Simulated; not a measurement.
Reactions of C2H8AlFSi (`C[CH]([AlH2])[SiH2]F`).

Gas-phase electronic energies from the program, PBE0-D4/def2-TZVP geometries. CBS: MP2 limit from def2 TZ/QZ plus the TZ coupled-cluster correction, frozen cores. This one scheme is used for every species. Functionals use def2-TZVPP. For Ge outer-core shells are correlated without core-valence functions, which leaves a few kJ/mol of doubt a bond. Scalar relativity is left out up to krypton. One conformer a species, not always the lowest. Close contacts that the SMILES don't draw, and that count in the energies: F···Al 2.07 Å in `C[CH]([AlH2])[SiH2]F`.

```
                                                                            reaction  PBE-D4 (kcal/mol)  HF/CBS(def2) (kcal/mol)  ωB97M-V (kcal/mol)  B2PLYP (kcal/mol)  CCSD(T)/CBS(def2) (kcal/mol)
`C[CH]([AlH2])[SiH2]F` + `O[SiH](O)[SiH3]` → `O[SiH]([SiH3])[O][AlH2]` + `CC[SiH2]F`              -30.8                    -44.2               -33.5              -37.1                         -34.8
                `C[CH]([AlH2])[SiH2]F` + `C#CNC` → `C#CN(C)[SiH2]F` + `C[CH2][AlH2]`               -6.8                    -14.3                -8.0              -10.6                          -9.3
                   `C[CH]([AlH2])[SiH2]F` + GeH₄ → `C[CH]([AlH2])[GeH3]` + `F[SiH3]`               11.5                      7.2                11.8                9.3                           9.0
                            `C[CH]([AlH2])[SiH2]F` + H–F → `CC(F)[SiH2]F` + `[AlH3]`               27.7                     17.8                27.5               25.4                          29.8
```

Largest T1 diagnostic: 0.013, for `O[SiH]([SiH3])[O][AlH2]`.

Wall-clock times of runs on species here (2 to 13 atoms): PBE-D4/def2-TZVPP single point (13 runs), 0.2 to 3.3 s each on 2 to 4 threads; PBE0-D4/def2-TZVP vibrational analysis (10 runs), 1.2 s to 3.4 min each on 2 to 4 threads, plus one NVIDIA H100 GPU for 2 of the runs. They ran on various AMD EPYC and Arm Neoverse processors (where recorded). Some hosts and some GPUs were shared, so the times are rough. The program was a development build.
